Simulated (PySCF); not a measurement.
Al₂H₆O₆, neutral, multiplicity 1. Atoms are numbered in the order given.

```xyz
14

Al    -0.0284    -1.4068     0.0000
Al    -0.0153     1.4318     0.0000
O     -0.1531     0.0044    -1.1917
H      0.0919     0.0009    -2.1221
O      1.5549    -2.0560     0.0000
H      1.7154    -3.0033     0.0000
O     -1.3227    -2.5216     0.0000
H     -2.2603    -2.3180     0.0000
O     -0.1531     0.0044     1.1917
H      0.0919     0.0009     2.1221
O      1.5154     2.1864     0.0000
H      2.3505     1.7126     0.0000
O     -1.3359     2.5090     0.0000
H     -2.2642     2.2692     0.0000
```

Coordinates come from a B3LYP-D3(BJ)/def2-SVP optimisation. A frequency run showed that this geometry is not a minimum. The isomer is the one that the SMILES or the coordinates give; other isomers of the formula were not compared. One conformer was computed; it need not be the lowest.

All values below come from KT2/pcSseg-1 run with PySCF.

GIAO shieldings, no solvent; atoms listed in one row are averaged. δ = σ(ref) − σ: ¹⁷O against H2O (σ = 330.4 ppm); ¹H against TMS (σ = 31.47 ppm), references at their B3LYP-D3(BJ)/def2-TZVP geometries, non-relativistic.

Computed chemical shifts:
```tsv
nucleus	atoms	count	δ (ppm)
¹⁷O	O3, O9	2	38.0
¹⁷O	O7	1	11.7
¹⁷O	O5	1	4.7
¹⁷O	O13	1	3.6
¹⁷O	O11	1	3.2
¹H	H4, H10	2	1.83
¹H	H8	1	1.14
¹H	H6	1	0.94
¹H	H14	1	0.86
¹H	H12	1	0.77
```
